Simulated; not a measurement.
Reactions of C2H9NSSi, SMILES `CNC([SiH3])S`.

Isolated molecules relaxed with PBE0-D4/def2-TZVP; ΔE leaves out vibrations. CCSD(T)/CBS adds triple-zeta CCSD(T) − MP2 to the extrapolated MP2 energy (def2 sets, frozen cores). This one scheme is used for every species. Functionals use def2-TZVPP. For Br, Sc outer-core shells are correlated without core-valence functions, which leaves a few kJ/mol of doubt a bond. Scalar relativity is left out up to krypton. One conformer a species, not always the lowest.

| reaction | MP2/CBS(def2) (kcal/mol) | HF/CBS(def2) (kcal/mol) | PBE0-D4 (kcal/mol) |
| --- | --- | --- | --- |
| `CNC([SiH3])S` → `CC(S)N[SiH3]` | -24.7 | -26.2 | -22.4 |
| `CNC([SiH3])S` + `[SiH3]S[SiH2]S` → `[SiH3]S[SiH2]S[SiH3]` + `CNCS` | -18.8 | -19.7 | -18.5 |
| `CNC([SiH3])S` → `CN(C)[SiH2]S` | -42.0 | -44.4 | -40.4 |
| `CNC([SiH3])S` + `BC(=C)S` → `BC(=C)SC` + `NC([SiH3])S` | -5.7 | -4.0 | -5.0 |
| `CNC([SiH3])S` + `C=C([SiH3])[SiH3]` → `[SiH3]C=C([SiH3])[SiH3]` + `CNCS` | 2.5 | 0.3 | 1.4 |
| `CNC([SiH3])S` + H₂O → `OC([SiH3])S` + CH₃NH₂ | 12.5 | 5.9 | 9.6 |
| `CNC([SiH3])S` + `O[SiH3]` → `[SiH3]OC([SiH3])S` + CH₃NH₂ | 7.4 | 4.3 | 5.4 |
| `CNC([SiH3])S` + H₂S → `CNC(S)S` + SiH₄ | 7.9 | 8.9 | 7.8 |
| `CNC([SiH3])S` + `[OH][Sc]([F])[Cl]` → `[F][Sc]([Cl])[O][SiH3]` + `CNCS` | -27.0 | -36.3 | -24.8 |
| `CNC([SiH3])S` + `BrCBr` → `[SiH3]C(Br)Br` + `CNCS` | -1.0 | -1.9 | 0.3 |

Give the CCSD(T)/CBS values in the same order. (Estimate.)

Computed: -23.8, -17.9, -40.9, -4.9, 1.9, 10.8, 6.2, 8.4, -27.5, -0.9 kcal/mol.

Largest T1 diagnostic: 0.016, for `[OH][Sc]([F])[Cl]`.

Wall times of runs on species here (3 to 15 atoms): PBE0-D4/def2-TZVPP single point (23 runs), 0.2 to 5.5 s each on 2 to 4 threads, plus one NVIDIA H100 GPU for 2 of the runs; CCSD(T)/def2-TZVPP single point (23 runs), 0.3 s to 16 min each on 2 to 4 threads, plus one NVIDIA H100 GPU for 3 of the runs. They ran on various AMD EPYC, Arm Neoverse and Intel Xeon processors (where recorded). Some hosts and some GPUs were shared, so the times are rough. The program was a development build.
